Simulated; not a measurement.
One composition, many first guesses: [SbCl4]+, drawn as [Cl][Sb+]([Cl])([Cl])[Cl]. Multiplicity 1 throughout.

Atoms are numbered as in this geometry, which each start damages in one way:

```xyz
5

Sb     0.0080    -0.0027    -0.0002
Cl     1.8406    -0.6254    -1.2196
Cl     0.6241     0.4981     2.1533
Cl    -0.9551     1.8471    -0.9604
Cl    -1.5177    -1.7172     0.0269
```
Charge +1, spin multiplicity 1.

Method: B3LYP (VWN5)/def2-TZVP with def2 ECPs, restricted.

|  | start | first stationary point | final structure | point group | ΔE (kcal/mol) |
|---|---|---|---|---|---|
| A | every atom displaced at random, sigma 0.30 A | minimum | same bonds | Td | 0.0 |
| B | all coordinates scaled by 0.88 | minimum | same bonds | Td | 0.0 |
| C | bond Sb1-Cl3 stretched by 1.4 A | minimum | same bonds | Td | 0.0 |
| D | every atom displaced at random, sigma 0.10 A | minimum | same bonds | Td | 0.0 |
| E | every atom displaced at random, sigma 0.20 A | minimum | same bonds | Td | 0.0 |
| F | all coordinates scaled by 1.25 | minimum | same bonds | Td | 0.0 |
| G | positions of Sb1 and Cl3 exchanged | very flat minimum | lost Sb–Cl; formed Cl–Cl (bonds: 1 Cl–Cl, 3 Cl–Sb) | C1 | 21.6 |

ΔE is the electronic energy of the final structure above the lowest one found. Bonds are judged by distance (1.2 times the sum of covalent radii, 1.32 for bridging hydrogen, 1.5 where pieces are held stiffly; atoms across a flat four-ring of two O, N, S or halogen bridges, and doubly bridged s-block atoms, are not joined). These are local relaxations, not a global search.
